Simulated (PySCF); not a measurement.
Theory: shieldings: GIAO PBE0/pcSseg-1, coordinates at the GFN2-xTB level, in PySCF 2.14.0 with density-fitted response routines (gas phase, no relativistic terms, single conformer, one averaged value for each set of equivalent atoms).

References, each an isolated molecule treated in the same way: ¹H and ¹³C against TMS. Acid and N–H amide carbonyl carbons lie up to 10 ppm further downfield in solution (hydrogen bonding). Shifts are as computed. Against solution values, carbons near 30 ppm lie about +3 ppm off and those near 130 ppm about +5 ppm. Of 1211 compounds with measured shifts, 218 miss one by over three times the rms of a fit or turn the order of signals round; such compounds aren't used in these exercises. OH and NH positions are gas-phase values without hydrogen bonding to other molecules.

Question: Order these molecules by the shift of their most shielded carbon, lowest δ first.
A. FC1(F)c2ccccc21
B. Cc1cc(=O)cc(C)o1
C. O=C(O)[C@@]12CC=C[C@@H]1C2

Answer: B (23.1 ppm, methyl carbon on an unsaturated ring), C (29.3 ppm, three-membered-ring carbon), A (109.2 ppm, three-membered-ring carbon).

Question: Order these molecules by the shift of their most deshielded carbon-bound hydrogen, lowest δ first.
A. Cc1cc(=O)cc(C)o1
B. O=C(O)C1=CC=CCC1
C. FC1(F)c2ccccc21

Answer: A (6.12 ppm, hydrogen on a unsaturated ring CH), B (7.46 ppm, hydrogen on a β carbon of a C=C–C=O unit), C (7.92 ppm, hydrogen on an aromatic CH).

Question: How many ¹³C and ¹H signals does each give (equivalence by symmetry and fast rotation, but not about amide C–N or C=N bonds)? `Cc1cc(=O)cc(C)o1`, `O=C(O)[C@@]12CC=C[C@@H]1C2`, `O=C(O)C1=CC=CCC1`, `FC1(F)c2ccccc21`, `O=C(O)[C@H]1C=CC=CC1`

Answer: Cc1cc(=O)cc(C)o1: 4 C, 2 H; O=C(O)[C@@]12CC=C[C@@H]1C2: 7 C, 8 H; O=C(O)C1=CC=CCC1: 7 C, 6 H; FC1(F)c2ccccc21: 4 C, 2 H; O=C(O)[C@H]1C=CC=CC1: 7 C, 8 H.

Cost: 5 timed runs behind this (PBE0/pcSseg-1 NMR shielding; inputs of 13 to 17 atoms) took 22 to 42 s of wall time each (median 30 s), on one thread of Arm Neoverse V1 or Intel Xeon Platinum 8488C (where recorded). Some hosts were shared with other jobs.
